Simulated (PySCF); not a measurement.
Order these species by their calculated properties.

Species are written as SMILES; each is one conformer at its optimised geometry, gas phase, non-relativistic unless stated. Electronic properties by PySCF.

The conformers computed, where there is a choice (atom-mapped SMILES and torsion angles):
- `[CH2:1]=[CH:2]/[C:3]([CH3:4])=[CH:5]/[CH2:6][OH:7]`: C1–C2–C3–C4 -2°, C3–C5–C6–O7 -178°, H–O7–C6–C5 55°
- `[CH:1]#[C:2][SiH2:3][SiH2:4][SiH2:5][CH2:6][CH3:7]`: C2–Si3–Si4–Si5 -58°, Si3–Si4–Si5–C6 60°, Si4–Si5–C6–C7 -175°
- `[CH2:1]=[C:2]([CH3:3])[CH2:4][C:5]([CH3:6])=[O:7]`: C1–C2–C4–C5 105°, C2–C4–C5–C6 -90°
- `[CH3:1][C:2](=[O:3])[CH:4]=[C:5]([CH3:6])[CH3:7]`: C1–C2–C4–C5 -173°
- `[SiH3:1][C:2]#[C:3][SiH2:4][CH2:5][CH2:6][SiH3:7]`: C3–Si4–C5–C6 53°, Si4–C5–C6–Si7 179°
- `[CH2:1]=[C:2]([CH3:3])/[P:4]=[CH:5]/[O:6][CH3:7]`: C1–C2–P4–C5 180°, P4–C5–O6–C7 180°
- `[CH2:1]=[CH:2]/[CH:3]=[CH:4]\[CH2:5][O:6][CH3:7]`: C1–C2–C3–C4 -179°, C3–C4–C5–O6 -179°, C4–C5–O6–C7 -179°
- `[CH:1]#[C:2][CH2:3][CH2:4][SiH:5]([SiH3:6])[SiH3:7]`: C2–C3–C4–Si5 -179°, C3–C4–Si5–Si6 -64°
- `[SiH3:1]/[N:2]=[CH:3]/[CH:4]1[CH2:5][CH2:6]1`: N2–C3–C4–C5 -146°
- `[CH3:1]/[CH:2]=[CH:3]\[P:4]1(=[O:5])[CH2:6][CH2:7]1`: C2–C3–P4–O5 -66°
- `[CH3:1][C:2]#[C:3][SiH2:4][Si@@H:5]([CH3:6])[SiH3:7]`: C3–Si4–Si5–C6 -63°
- `[CH:1]#[C:2][C@H:3]([CH3:4])[CH2:5][O:6][CH3:7]`: C2–C3–C5–O6 -172°, C3–C5–O6–C7 -179°
- `[CH3:1][C:2]#[C:3][P@H:4](=[O:5])[CH2:6][CH3:7]`: C3–P4–C6–C7 -55°

Problem. Rank by static isotropic polarisability, lowest first (CAM-B3LYP/def2-SVPD at GFN2-xTB geometries).
A. `C=C/C(C)=C/CO`
B. `[SiH3]C#C[SiH2]CC[SiH3]`
C. `CC(=O)C=C(C)C`
D. `C#C[SiH2][SiH2][SiH2]CC`
E. `C(CC(C)=C)(C)=O`
F. `C=C(C)/P=C/OC`

Solution. E (74.6 au), C (78.5 au), A (83.3 au), F (99.9 au), B (129.9 au), D (131.8 au).

Problem. Rank by dipole moment, highest first (CAM-B3LYP/def2-SVPD at GFN2-xTB geometries).
A. `[SiH3]/N=C/C1CC1`
B. `C=C/C=C\COC`
C. `C=C(C)CC(C)=O`
D. `C#CCC[SiH]([SiH3])[SiH3]`
E. `C=C/C(C)=C/CO`
F. `C/C=C\P1(=O)CC1`

Solution. F (4.33 D), C (2.58 D), A (2.14 D), E (1.56 D), B (1.33 D), D (0.40 D).

Problem. Rank by HOMO energy, lowest first (CAM-B3LYP/def2-SVPD at GFN2-xTB geometries).
A. `O=C(C=C(C)C)C`
B. `C=C/C(C)=C/CO`
C. `C(=C/C)/P1(=O)CC1`
D. `C(=C)(/P=C/OC)C`
E. `[SiH3]/N=C/C1CC1`
F. `C#CCC[SiH]([SiH3])[SiH3]`
G. `CC#C[SiH2][Si@@H](C)[SiH3]`

Solution. F (-9.11 eV), G (-8.63 eV), A (-8.46 eV), C (-8.35 eV), E (-8.23 eV), B (-7.82 eV), D (-7.21 eV).

Problem. Rank by lowest triplet excitation (Tamm–Dancoff), highest first (TDA CAM-B3LYP/def2-SVPD at GFN2-xTB geometries).
A. `C#CCC[SiH]([SiH3])[SiH3]`
B. `[SiH3]C#C[SiH2]CC[SiH3]`
C. `C/C=C\P1(=O)CC1`
D. `C=C(C)/P=C/OC`
E. `C=C/C(C)=C/CO`
F. `CC#C[SiH2][Si@@H](C)[SiH3]`
G. `CC(=O)C=C(C)C`
H. `C=C(C)CC(C)=O`

Solution. A (5.50 eV), F (5.05 eV), B (4.72 eV), C (4.21 eV), H (3.78 eV), G (3.43 eV), E (3.22 eV), D (2.32 eV).

Problem. By how much do the two ends of that ranking differ?

Solution. By 3.18 eV, between `C#CCC[SiH]([SiH3])[SiH3]` and `C=C(C)/P=C/OC`.

Problem. Rank by lowest singlet excitation, lowest first (TDDFT CAM-B3LYP/def2-SVPD at GFN2-xTB geometries).
A. `C#C[SiH2][SiH2][SiH2]CC`
B. `[SiH2](C#CC)[Si@@H](C)[SiH3]`
C. `C#CCC[SiH]([SiH3])[SiH3]`
D. `C/C=C\P1(=O)CC1`
E. `O=C(C)CC(=C)C`

Solution. E (4.37 eV), D (5.47 eV), B (5.95 eV), A (6.06 eV), C (6.55 eV).

Problem. By how much do the two ends of that ranking differ?

Solution. By 2.18 eV, between `C#CCC[SiH]([SiH3])[SiH3]` and `C=C(C)CC(C)=O`.

Problem. Rank by smallest rotational constant, highest first (GFN2-xTB).
A. `N#C[C@]1(F)C=C1F`
B. `CC#C[P@H](=O)CC`
C. `C#C[C@H](C)COC`
D. `C(C)(=C)/P=C/OC`
E. `CC(=O)C=C(C)C`
F. `[SiH3]C#C[SiH2]CC[SiH3]`

Solution. A (1.743 GHz), E (1.286 GHz), C (1.169 GHz), B (0.963 GHz), D (0.903 GHz), F (0.413 GHz).

Problem. Give the two extremes of that set in cm⁻¹.

Solution. `[SiH3]C#C[SiH2]CC[SiH3]`: 0.0138 cm⁻¹; `N#C[C@]1(F)C=C1F`: 0.0582 cm⁻¹.

Wall-clock times: TDDFT B3LYP/def2-SVPD (3 runs, 8 to 17 atoms), 16 to 41 s each; TDDFT CAM-B3LYP/def2-SVPD (11 runs, 15 to 19 atoms), 32 s to 2.7 min each. They ran on one thread of various Arm Neoverse and Intel Xeon processors (where recorded). Each time covers all that its run computed. Some hosts were shared with other jobs, which can slow a run.
